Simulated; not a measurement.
Ds, configuration [Hg] 5f14 6p5 6d9 7s1 6f1 (a chosen configuration; the ground configuration is not known). Calculated with a radial shooting solver on a logarithmic mesh with Libxc functionals: Dirac Kohn-Sham, PW91, spin-unpolarised, spherical densities, point nucleus; open shells fill j = l - 1/2 first.

Normalised radial functions P(r) = r R(r) (large component), r in bohr:

```
   r/bohr * 6f7/2 (the largest magnitude, 0.279, reaches the edge; | marks zero)
 0.001159 *
 0.001393 *
 0.001675 *
 0.002013 *
 0.002419 *
 0.002908 *
 0.003496 *
 0.004202 *
 0.005051 *
  0.00612 *
 0.007356 *
 0.008842 *
  0.01063 *
  0.01278 *
  0.01536 *
  0.01846 *
  0.02219 *
  0.02667 *
  0.03232 *
  0.03884 *
  0.04669 *
  0.05612 *
  0.06746 *
  0.08109 *
  0.09747 *
   0.1172 *
   0.1408 *
   0.1706 *
   0.2051 *
   0.2465 *
   0.2963 *
   0.3562 *
   0.4282 *
   0.5147 *
   0.6186 *
   0.7436 *
    0.901 *
    1.083 *
    1.302 |*
    1.565 |*
    1.881 | *
    2.261 | *
    2.718 |  *
    3.267 |    *
    3.927 |      *
    4.758 |         *
    5.719 |              *
    6.874 |                   *
    8.263 |                          *
    9.932 |                                   *
    11.94 |                                             *
    14.35 |                                                     *
    17.25 |                                                      *
    20.73 |                                            *
    25.12 |                          *
     30.2 |             *
     36.3 |    *
    43.63 |*
    52.45 *
```

6f7/2 (empty): eigenvalue -0.431 eV, 2 radial nodes at r = 0.309, 1.03 bohr, <r> = 17.0 bohr, 90 % of the charge inside 23.8 bohr.

The calculation behind this took 0.4 s (wall time) on one thread of Intel Xeon Platinum 8488C. The host was shared with other jobs.
